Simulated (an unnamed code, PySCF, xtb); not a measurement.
Gas-phase reaction R1 + R2 → P1, each structure at its B3LYP-D3(BJ)/def2-TZVP stationary point, reached from a drawn start (curvature not checked).
R1: H2O (SMILES O), charge 0, multiplicity 1.
R2, H4O2 (SMILES O.O) (charge 0, multiplicity 1):
```xyz
6

O     -1.0852    -0.2128     0.5708
H     -1.4644     0.6393     0.8129
H     -1.6875    -0.5912    -0.0794
O      1.4441     0.2792    -0.7526
H      0.6384     0.0674    -0.2543
H      2.1546    -0.1819    -0.2974
```
P1, H6O3 (SMILES O.O.O) (charge 0, multiplicity 1):
```xyz
9

O     -0.986    -0.224     1.250
H     -1.170    -0.011     0.312
H     -1.475    -1.029     1.445
O      1.586     0.095     0.232
H      0.866    -0.110     0.862
H      2.204    -0.641     0.274
O     -0.612     0.362    -1.439
H     -0.727     1.242    -1.810
H      0.314     0.316    -1.125
```

```tsv
level	reaction energy (kcal/mol)	minus MP2/CBS(aug-cc-pVTZ, aug-cc-pVQZ) + ΔCCSD(T)/aug-cc-pVTZ
GFN1-xTB	-9.90	0.95
HF/aug-cc-pVTZ	-6.04	4.81
HF/aug-cc-pVQZ	-5.95	4.90
SVWN5/def2-TZVPPD	-18.50	-7.65
PBE-D3(BJ)/def2-TZVPPD	-11.93	-1.08
PBE-D4/def2-TZVPPD	-11.84	-0.99
BLYP/def2-TZVPPD	-8.97	1.88
BLYP-D4/def2-TZVPPD	-10.83	0.02
revPBE/def2-TZVPPD	-7.27	3.58
r2SCAN/def2-TZVPPD	-11.67	-0.82
B3LYP-D4/def2-TZVPPD	-10.97	-0.12
PBE0-D3(BJ)/def2-TZVPPD	-11.38	-0.53
BHLYP-D3(BJ)/def2-TZVPPD	-11.16	-0.31
wB97X-V/def2-TZVPPD	-10.75	0.11
MP2/aug-cc-pVDZ	-11.01	-0.16
MP2/aug-cc-pVQZ	-10.92	-0.07
MP2/CBS(aug-cc-pVTZ, aug-cc-pVQZ)	-10.90	-0.05
SCS-MP2/aug-cc-pVDZ	-9.88	0.97
CCSD(T)/aug-cc-pVTZ	-10.98	-0.13
MP2/CBS(aug-cc-pVTZ, aug-cc-pVQZ) + ΔCCSD(T)/aug-cc-pVTZ	-10.85	0.00
```

 The comparison column counts from a level with limits of its own.

P less R. No zero-point or thermal terms. One arrangement of each flexible species, with no search for the lowest. No counterpoise correction.

Cores are frozen in the correlated methods. CBS(a, b) extrapolates the correlation energy as X⁻³ and adds the Hartree–Fock energy of set b.

Run with the unnamed code (Gaussian basis) for Hartree–Fock, density functionals and correlated methods; PySCF for the D3/D4 terms; xtb for the GFN methods. Each number belongs to the level named beside it.

The unnamed code is a first-principles code.
